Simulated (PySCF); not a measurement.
Isomers of C3H9BO.

All values: wB97X-D/def2-SVPD (PySCF) at PBE0-D3(BJ)/def2-SVP geometries, gas phase, one conformer each. Core orbitals are frozen in the response; Δα² is half the sum of the squared differences of the principal polarisabilities.

Question: Rank by HOMO energy, lowest first.
A. `[CH3:1][B:2]([CH3:3])[CH2:4][OH:5]` with C1–B2–C4–O5 179°, B2–C4–O5–H -178°
B. `[BH2:1][O:2][CH2:3][CH2:4][CH3:5]` with H–B1–O2–C3 179° and -1°, B1–O2–C3–C4 -113°, O2–C3–C4–C5 -176°
C. B(OCMe2)H3, `[H]B([H])([H])<-O=C(C)C`

Answer: B (-10.45 eV), A (-9.89 eV), C (-9.51 eV).

Question: Rank by dipole moment, highest first.
A. `[H]B([H])([H])<-O=C(C)C` (B(OCMe2)H3)
B. `[BH2:1][O:2][CH:3]([CH3:4])[CH3:5]` with H–B1–O2–C3 0° and 180°, B1–O2–C3–C4 -119°
C. `[CH3:1][B:2]([CH3:3])[CH2:4][OH:5]` with C1–B2–C4–O5 179°, B2–C4–O5–H -178°

Answer: A (6.50 D), B (1.83 D), C (1.46 D).

All values together:

```json
{"SMILES": "CB(C)CO", "μ (D)": "1.46", "HOMO (eV)": "-9.89", "LUMO (eV)": "1.72", "α (Å³)": "8.50", "Δα (Å³)": "2.05", "ΔSCF removal energy (eV)": "10.40"}
{"SMILES": "[H]B([H])([H])<-O=C(C)C", "μ (D)": "6.50", "HOMO (eV)": "-9.51", "LUMO (eV)": "-0.08", "α (Å³)": "9.18", "Δα (Å³)": "3.28", "ΔSCF removal energy (eV)": "–"}
{"SMILES": "BOCCC", "μ (D)": "1.82", "HOMO (eV)": "-10.45", "LUMO (eV)": "1.55", "α (Å³)": "8.54", "Δα (Å³)": "2.79", "ΔSCF removal energy (eV)": "10.98"}
{"SMILES": "BOC(C)C", "μ (D)": "1.83", "HOMO (eV)": "-10.41", "LUMO (eV)": "1.58", "α (Å³)": "8.53", "Δα (Å³)": "1.90", "ΔSCF removal energy (eV)": "–"}
```

Conformers: `[CH3:1][B:2]([CH3:3])[CH2:4][OH:5]` with C1–B2–C4–O5 179°, B2–C4–O5–H -178°; `[H]B([H])([H])<-O=C(C)C`; `[BH2:1][O:2][CH2:3][CH2:4][CH3:5]` with H–B1–O2–C3 179° and -1°, B1–O2–C3–C4 -113°, O2–C3–C4–C5 -176°; `[BH2:1][O:2][CH:3]([CH3:4])[CH3:5]` with H–B1–O2–C3 0° and 180°, B1–O2–C3–C4 -119°.

A dash marks a removal energy that wasn't run or isn't settled.

Cost: 4 timed runs behind this (TDDFT wB97X-D/def2-SVPD; inputs of 14 atoms) took 54 s to 1.9 min of wall time each, on one thread of various AMD EPYC and Arm Neoverse processors (where recorded). Some hosts were shared, so the times are rough.
